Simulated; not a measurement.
Program: an electronic-structure code. Geometries: PBE0-D4/def2-TZVP. ΔE: electronic, gas phase. CBS: MP2 limit from def2 TZ/QZ plus the TZ coupled-cluster correction, frozen cores. Functionals use def2-TZVPP. B3LYP here is the variant with VWN-RPA as its local correlation; programs differ in this. For Ge, Se outer-core shells are correlated without core-valence functions, which leaves a few kJ/mol of doubt a bond. Scalar relativity is left out up to krypton. One conformer a species, not always the lowest.

`[CH3][GeH2][SeH]` + `C=C(F)[SiH3]` → `C=C(F)[SiH2][SeH]` + `[CH3][GeH3]`  (formal exchange of groups at the Se–Ge bond)

```
             level  ΔE (kcal/mol)  difference from CCSD(T)/CBS
           PBE0-D4           -0.6                         -0.1
           ωB97X-V           -0.1                          0.4
           ωB97M-V           -0.2                          0.3
            B2PLYP            0.4                          0.9
            r2SCAN           -0.6                         -0.1
              PBE0           -0.4                          0.1
             B3LYP            0.6                          1.1
     HF/def2-TZVPP            1.5                          2.0
    MP2/def2-TZVPP            0.0                          0.5
SCS-MP2/def2-TZVPP            0.5                          1.0
CCSD(T)/def2-TZVPP            0.2                          0.7
     HF/def2-QZVPP            1.4                          1.9
    MP2/def2-QZVPP           -0.4                          0.1
      HF/CBS(def2)            1.3                          1.8
     MP2/CBS(def2)           -0.6                         -0.1
    CCSD/CBS(def2)           -0.3                          0.2
       CCSD(T)/CBS           -0.5                            0
```

Largest T1 diagnostic among the species: 0.013.

In def2-TZVPP, CCSD(T) changes the Hartree–Fock value by −1.3 kcal/mol (the triples alone add −0.2 kcal/mol) and MP2 changes it by −1.5 kcal/mol.

CCSD(T)/CBS has its own doubt, a few kJ/mol and more with outer-core shells, so smaller differences from it don't rank the levels.

Wall-clock times of runs on species here (8 to 10 atoms): PBE0-D4/def2-TZVPP single point (4 runs), 1.6 to 4 s each; wB97X-V/def2-TZVPP single point (4 runs), 3.6 to 10 s each; wB97M-V/def2-TZVPP single point (4 runs), 5 to 15 s each; PBE0-D4/def2-TZVP relaxation (4 runs), 8 to 45 s each; CCSD(T)/def2-TZVPP single point (4 runs), 32 s to 4.4 min each; PBE0-D4/def2-TZVP vibrational analysis (3 runs), 64 to 94 s each. They ran on 2 to 4 threads of Arm Neoverse V1 or Arm Neoverse V2 (where recorded). Some hosts were shared, and the program was a development build.
